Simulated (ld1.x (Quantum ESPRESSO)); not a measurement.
## Logarithmic derivatives: hydrogen (H), TM

H, norm-conserving Troullier–Martins (Kleinman–Bylander form), made with ld1.x (Quantum ESPRESSO) 7.5 (PBE, non-relativistic). Core none, reference 1s1. Waves: 1s (bound): rc 1.05 bohr. Local part: the s channel. Core correction: none.

The phase is arctan(r·u′/u) with u = r·R(r), unwrapped; energies in Ry, scanned from -2 to 5 Ry. A pole is an energy at which the radial function vanishes at the test radius. The pseudo phase is shifted by a multiple of π to meet the all-electron one at the reference energy, and phase errors are pseudo minus all-electron; the curves can meet again beyond the range given. Levels narrower than the energy grid can be missing from the lists of poles.

**Question.** For each channel, where are the poles, and over which energies does the pseudopotential scatter like the atom?

**Answer.**

| channel | radius (bohr) | reference energy (Ry) | poles, all-electron | poles, pseudo | unbroken range about the reference energy with phases within 0.05 rad | phase error 1 Ry above the reference energy (rad) |
| --- | --- | --- | --- | --- | --- | --- |
| s | 1.16 | -0.48 | 3.53 | 3.59 | the whole range | +0.001 |

Phases in the s channel:

```csv
E (Ry),all-electron,pseudo
-2.00,0.743,0.744
-1.76,0.666,0.667
-1.52,0.572,0.573
-1.28,0.458,0.458
-1.04,0.319,0.319
-0.80,0.152,0.152
-0.56,-0.039,-0.039
-0.32,-0.245,-0.245
-0.08,-0.450,-0.450
0.16,-0.639,-0.638
0.40,-0.803,-0.802
0.64,-0.940,-0.939
0.88,-1.053,-1.051
1.12,-1.146,-1.144
1.36,-1.222,-1.220
1.60,-1.286,-1.283
1.84,-1.340,-1.337
2.08,-1.386,-1.383
2.32,-1.426,-1.423
2.56,-1.462,-1.458
2.80,-1.493,-1.489
3.04,-1.521,-1.516
3.28,-1.546,-1.542
3.52,-1.570,-1.565
3.76,-1.591,-1.586
4.00,-1.611,-1.605
4.24,-1.631,-1.624
4.48,-1.649,-1.642
4.72,-1.666,-1.659
4.96,-1.683,-1.675
```

The calculation behind this took 0.16 s on one thread (processor not recorded).
